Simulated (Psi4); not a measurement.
Intended: CAuO (SMILES [O+]#[C-]->[Au+]), charge +1, singlet, at a GFN2-xTB geometry (such geometries of metal compounds can be far from the true shape) (the multiplicity is a formal guess) (core potentials on Au), HF/def2-SV(P) in Psi4.

Psi4 was given this input:
```
memory 2 GB

molecule mol {
1 1
Au   -0.000000   -0.000000   -0.375757
O     0.000000    0.000000    2.594773
C     0.000000    0.000000    1.487766
units bohr
}

set {
  basis def2-sv(p)
  reference rhf
}

energy('scf')
print_variables()
```

What the program printed (banner, timings and long lists left out):

```
   => Loading Basis Set <=

    Name: DEF2-SV(P)
    Role: ORBITAL
    Keyword: BASIS

    !!!  WARNING: ECP capability is in beta. Please check occupations closely.  !!!

         ---------------------------------------------------------
                                   SCF
               by Justin Turney, Rob Parrish, Andy Simmonett
                          and Daniel G. A. Smith
                              RHF Reference
         ---------------------------------------------------------

  ==> Geometry <==

    Molecular point group: c2v
    Full point group: C_inf_v

    Geometry (in Bohr), charge = 1, multiplicity = 1:

       Center              X                  Y                   Z               Mass
    ------------   -----------------  -----------------  -----------------  -----------------
         AU           0.000000000000     0.000000000000    -0.310611615223   196.966568790000
         O            0.000000000000     0.000000000000     2.659918384777    15.994914619570
         C            0.000000000000     0.000000000000     1.552911384777    12.000000000000

  Running in c2v symmetry.

  Rotational constants: A = ************  B =      0.37366  C =      0.37366 [cm^-1]
  Rotational constants: A = ************  B =  11202.03538  C =  11202.03538 [MHz]
  Nuclear repulsion =  155.703932278383263

  Charge       = 1
  Multiplicity = 1
  Electrons    = 32
  Nalpha       = 16
  Nbeta        = 16

  ==> Algorithm <==

  SCF Algorithm Type is DF.
  DIIS enabled.
  MOM disabled.
  Fractional occupation disabled.
  Guess Type is SAD.
  Energy threshold   = 1.00e-06
  Density threshold  = 1.00e-06
  Integral threshold = 1.00e-12

  ==> Primary Basis <==

  Basis Set: DEF2-SV(P)
    Blend: DEF2-SV(P)
    Number of shells: 23
    Number of basis functions: 53
    Number of Cartesian functions: 57
    Spherical Harmonics?: true
    Max angular momentum: 2

  Core potential: DEF2-SV(P)
    Number of shells: 4
    Number of ECP primitives: 14
    Number of ECP core electrons: 60
    Max angular momentum: 3

   => Loading Basis Set <=

    Name: (DEF2-SV(P) AUX)
    Role: JKFIT
    Keyword: DF_BASIS_SCF

  ==> Integral Setup <==

  SCF_SUBTYPE=INCORE selected. In-core MEM_DF algorithm will be used.
  Using in-core AOs.

  ==> MemDFJK: Density-Fitted J/K Matrices <==

    J tasked:                   Yes
    K tasked:                   Yes
    wK tasked:                   No
    Algorithm:                 Core
    Schwarz Cutoff:           1E-12
[...]
   @DF-RHF iter   2:  -241.18107908429928   -1.79253e-01   1.89256e-02 DIIS/ADIIS
   @DF-RHF iter   3:  -241.27897679189681   -9.78977e-02   2.46122e-03 DIIS/ADIIS
   @DF-RHF iter   4:  -241.28148272300027   -2.50593e-03   4.42920e-04 DIIS/ADIIS
   @DF-RHF iter   5:  -241.28157926828956   -9.65453e-05   1.01599e-04 DIIS/ADIIS
   @DF-RHF iter   6:  -241.28159363928518   -1.43710e-05   2.65116e-05 DIIS
   @DF-RHF iter   7:  -241.28159447512175   -8.35837e-07   4.18303e-06 DIIS
   @DF-RHF iter   8:  -241.28159449291726   -1.77955e-08   1.07140e-06 DIIS
   @DF-RHF iter   9:  -241.28159449405928   -1.14201e-09   1.60314e-07 DIIS
  Energy and wave function converged.

  ==> Post-Iterations <==

    Orbital Energies [Eh]
    ---------------------

    Doubly Occupied:

[...]
       9A1    -0.625313

    Virtual:

[...]
      27A1   202.391688

    Final Occupation by Irrep:
             A1    A2    B1    B2
    DOCC [     9,    1,    3,    3 ]
    NA   [     9,    1,    3,    3 ]
    NB   [     9,    1,    3,    3 ]

  @DF-RHF Final Energy:  -241.28159449405928

   => Energetics <=

    Nuclear Repulsion Energy =            155.7039322783832631
    One-Electron Energy =                -672.1053654005158933
    Two-Electron Energy =                 275.1198386280733530
    Total Energy =                       -241.2815944940592772

Computation Completed

Properties will be evaluated at   0.000000,   0.000000,   0.000000 [a0]

Properties computed using the SCF density matrix

 Multipole Moments:

 ------------------------------------------------------------------------------------
     Multipole            Electronic (a.u.)      Nuclear  (a.u.)        Total (a.u.)
 ------------------------------------------------------------------------------------

 L = 1.  Multiply by 2.5417464519 to convert [e a0] to [Debye]
 Dipole X            :          0.0000000            0.0000000            0.0000000
 Dipole Y            :          0.0000000            0.0000000            0.0000000
 Dipole Z            :        -24.1830098           24.6951947            0.5121849
 Magnitude           :                                                    0.5121849

 ------------------------------------------------------------------------------------

  Variable Map:
  ----------------------------------------------------------------------------
[...]
  Array Variable Map:
  ----------------------------------------------------------------------------
[...]
[...]
```

Q: Why isn't this the intended calculation, and what should change?

A: Units bohr was typed over coordinates in ångström. The run ends without an error, but with the wrong result: -241.28159 Eh against -247.16206 Eh for the correct input (5.88 Eh). Signs: nuclear repulsion 155.70 Eh in place of 82.39 Eh. Mend: drop the line.
```diff
-units bohr
 }
```
